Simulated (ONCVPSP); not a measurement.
**Transferability test, ONCV potential for radon (Rn)**

* Element: Rn (Z = 86)
* Generator: ONCVPSP 4.0.1
* Type: optimised norm-conserving Vanderbilt (ONCV)
* Functional: PBE
* Relativity: scalar-relativistic
* Frozen core: [Xe] 4f14 5d10
* Valence charge: 8
* Reference configuration: 6s2 6p6
* Partial waves: 6s: rc 1.45 bohr, ncon 5, nbas 9, qcut 3.7 1/bohr, 1 projector; 6p: rc 2.25 bohr, ncon 4, nbas 7, qcut 3.1 1/bohr, 2 projectors, debl 0.8 Ha
* Local potential: polynomial inside 1.05 bohr (lpopt 5, dvloc0 3 Ha)
* Core correction: polynomial model core, fcfact 0.25

Energies are relative to the spin-unpolarised reference configuration 6s2 6p6; without spin polarisation the order of configurations can differ from experiment.

```tsv
valence configuration	charge	ΔE all-electron (eV)	error AE − PS (meV)
6s2 6p3	+3	61.839	-120
6s1 6p6	+1	26.724	-38
```

Q: What are ΔE and the potential's error for 6s2 6p5?

A: ΔE = 11.750 eV all-electron; the error (AE − PS) is -10 meV.

Q: What are ΔE and the potential's error for 6s2 6p4?

A: ΔE = 32.133 eV all-electron; the error (AE − PS) is -43 meV.

Note: ghosts flagged at negative energy: s at -287.3 eV, p at -71.2 eV; no localised positive-energy state flagged. A true bound ghost makes a file unfit for plane-wave use.

Cost: the ONCVPSP run behind this took 2.8 s of wall time on one thread (processor not recorded).
